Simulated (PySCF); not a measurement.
C₂H₇Al, charge +1, doublet, geometry from GFN2-xTB (such geometries of metal compounds can be far from the true shape) (a state made from the parent by changing its charge; the spin is typed, not shown lowest); BHANDHLYP/6-31+G* (PySCF).

This input is right and runs as meant.

Input for PySCF:
```python
from pyscf import gto, scf, dft

mol = gto.Mole()
mol.atom = '''
    Al    0.215750   -0.058623   -0.174075
    C    -0.491612   -1.822315    0.463566
    H     0.095499   -2.581909   -0.080292
    H    -1.557255   -1.946942    0.232044
    H    -0.342761   -1.950567    1.543594
    C     0.062029    1.939041   -0.116963
    H     0.903838    2.310370   -0.726008
    H     0.147880    2.329896    0.905089
    H    -0.884248    2.283969   -0.553600
    H     1.409788   -0.383066   -1.137467
'''
mol.basis = '6-31+g*'
mol.charge = 1
mol.spin = 1
mol.verbose = 4
mol.build()

mf = dft.UKS(mol)
mf.xc = 'bhandhlyp'
mf.kernel()
```

It converges to -322.41074 Eh.

Edit:
```diff
 mf = dft.UKS(mol)
-mf.xc = 'bhandhlyp'
+mf.xc = '0.5*HF + B88, LYP'
 mf.kernel()
```

What happens when this is run?

The exchange weights add up to more than one. The run ends without an error, but with the wrong result: -337.89371 Eh against -322.41074 Eh for the correct input (-15.48 Eh). Signs: functional in use 0.5*HF + B88, LYP in place of bhandhlyp; <S^2> 0.78 in place of 0.76.

Edit:
```diff
 mf = dft.UKS(mol)
-mf.xc = 'bhandhlyp'
+mf = mf.define_xc_('0.5*HF + 0.5*B88, LYP', xctype='GGA')
 mf.kernel()
```

What happens when this is run?

The hybrid was given through define_xc_ with an HF term. The run doesn't converge: `SCF not converged.`.

Edit:
```diff
 mf = dft.UKS(mol)
-mf.xc = 'bhandhlyp'
+mf.xc = '50*HF + 0.5*B88, LYP'
 mf.kernel()
```

What happens when this is run?

Exact exchange was typed in per cent. The run ends without an error, but with the wrong result: -2106.77681 Eh against -322.41074 Eh for the correct input (-1784.37 Eh). Signs: functional in use 50*HF + 0.5*B88, LYP in place of bhandhlyp; <S^2> 0.75 in place of 0.76.
